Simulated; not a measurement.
[Mn(CN)(H2O)5]3+ (CH₁₀MnNO₅³⁺), relaxed as a doublet with UKS PBE-D4/def2-SVP, starting from the PBE-D4/def2-SVP geometry of the charge +3 quartet. Force threshold 0.03 eV/Å.

The charge 3 doublet is spin-contaminated (final ⟨S²⟩ up to 1.76, 0.75 for a pure state). At PBE-D4/def2-SVP a quartet of charge 3 lies 0.78 eV below the doublet, each at its own geometry.

Start:

```tsv
atom	x (Å)	y (Å)	z (Å)
Mn1	0.079	0.061	0.077
C2	1.226	0.975	1.237
N3	1.956	1.560	1.981
O4	-1.194	-0.945	-1.199
H5	-1.659	-0.568	-1.987
H6	-1.458	-1.897	-1.140
O7	-1.450	0.530	1.185
H8	-1.445	1.064	2.022
H9	-2.381	0.252	0.978
O10	1.580	-0.431	-1.059
H11	2.537	-0.197	-0.924
H12	1.488	-0.969	-1.888
O13	0.268	-1.639	1.058
H14	-0.125	-1.762	1.962
H15	1.119	-2.153	1.047
O16	-0.239	1.656	-1.037
H17	0.476	2.042	-1.608
H18	-0.779	2.421	-0.705
```

```
step  energy (eV)  largest force component (eV/Å)  SCF passes
   1  -44178.8812                           0.731         112
   2  -44178.8867                           0.268          52
   3  -44178.8878                           0.032          47
   4  -44178.8881                           0.035          46
   5  -44178.8881                           0.017          33
```

Force components are those of the run's own axes.

End:

```xyz
18

Mn    0.087    0.069    0.087
C     1.223    0.972    1.233
N     1.958    1.559    1.978
O    -1.178   -0.936   -1.188
H    -1.642   -0.561   -1.978
H    -1.438   -1.890   -1.132
O    -1.444    0.535    1.191
H    -1.441    1.068    2.029
H    -2.375    0.259    0.986
O     1.583   -0.425   -1.052
H     2.540   -0.194   -0.921
H     1.490   -0.964   -1.880
O     0.265   -1.638    1.057
H    -0.142   -1.784    1.951
H     1.099   -2.177    1.033
O    -0.242    1.655   -1.036
H     0.452    2.033   -1.637
H    -0.794    2.420   -0.724
```

By distances, no bond broke or formed. The bond that changes most is Mn1–C2, from 1.87 to 1.85 Å (atoms count from 1).

No frequencies were taken in this run, so the end may be a saddle point.

Hardware: 6 threads of Intel Xeon on a shared host. Wall time 40 s.
